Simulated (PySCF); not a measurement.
PySCF input:

```python
from pyscf import gto, scf, dft

mol = gto.M(
    atom='''
    B    -0.23786288    0.00343873    0.81000921
    B     0.20188960   -0.00291868   -0.68750716
    H    -0.56932867    0.00823067    1.93877017
    H     0.33858303    1.02002683   -1.29056935
    H     0.41061205   -1.03085779   -1.26071108
    ''',
    basis='def2-tzvpd',
    charge=0,
    spin=1,
    verbose=4,
)

mf = dft.UKS(mol, xc='tpssh').density_fit(auxbasis='def2-universal-jkfit')
mf.grids.level = 3
mf.conv_tol = 1e-9
mf.max_cycle = 100
mf.max_memory = 1500
mf.kernel()
if not mf.converged:
    mf = mf.newton()
    mf.kernel(mf.make_rdm1())
for _ in range(2):
    mo, _, stable, _ = mf.stability(return_status=True)
    if stable:
        break
    mf.kernel(mf.make_rdm1(mo, mf.mo_occ))
mf.analyze()
```

**Question.** What final total energy does it print?

**Answer.** -51.42379 Eh (TPSSh/def2-TZVPD).

It need not be the lowest isomer of its formula.
